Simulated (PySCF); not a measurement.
Compound: VI2(OMe)2, C₂H₆I₂O₂V (doublet state).
Cartesian coordinates in Å at the PBE0-D3(BJ)/def2-SVP level; atoms count from 1:
```xyz
13
C2H6I2O2V angstrom
V      0.1904   -0.0072    0.1738
I      0.2076    0.0862    2.7169
I      2.6450   -0.1706   -0.4773
O     -0.4515    1.4572   -0.4320
C     -0.1518    2.8229   -0.3270
H     -0.2055    3.1491    0.7246
H     -0.8849    3.3911   -0.9203
H      0.8608    3.0247   -0.7132
O     -0.5947   -1.4380   -0.3346
C     -0.4266   -2.8162   -0.1344
H      0.5635   -3.1373   -0.4974
H     -1.2094   -3.3518   -0.6935
H     -0.5123   -3.0622    0.9367
```

Computed, not measured: PBE0-D3(BJ)/def2-SVP geometry optimisation, gas phase, def2 core potentials past Kr (PySCF).

Problem. Which atoms are bound to V1, and at what distances?

Solution. 4 atoms: O9 1.709 Å, O4 1.710 Å, I3 2.545 Å, I2 2.545 Å. The nearest atom not counted as bound is C10, at 2.89 Å (others tie with it).

Problem. List the angles at V1.

Solution. 
```tsv
angle	degrees	distance of the outer atoms (Å)
O4–V1–O9	116.0	2.90
I2–V1–O9	109.3	3.50
I3–V1–O4	109.1	3.50
I2–V1–O4	109.0	3.50
I3–V1–O9	108.3	3.48
I2–V1–I3	104.6	4.03
```

Problem. What is the shape at V1?

Solution. Distorted tetrahedral: angles from 104.6° to 116.0°; τ4 = (360° − α − β)/141° = 0.95 with α and β the two widest (0 for a square, 1 for a tetrahedron).

Problem. What are the other bond lengths?

Solution. O4–C5, O9–C10 1.402 Å; C5–H6 and 5 like bonds 1.102 Å.

Problem. Give some angles away from the centre.

Solution. V1–O4–C5 136.7°, V1–O9–C10 136.5°.

Charge 0, doublet. ⟨S²⟩ = 0.766 (exact for a doublet: 0.75). PBE0-D3(BJ)/def2-SVP frequencies: not computed here.

Cost: the PBE0-D3(BJ)/def2-SVP geometry optimisation behind this (13 atoms in its input) needed 18 min of wall time on one thread of Arm Neoverse V1, with a peak memory of 0.95 GiB. The host was shared, so the time is rough.
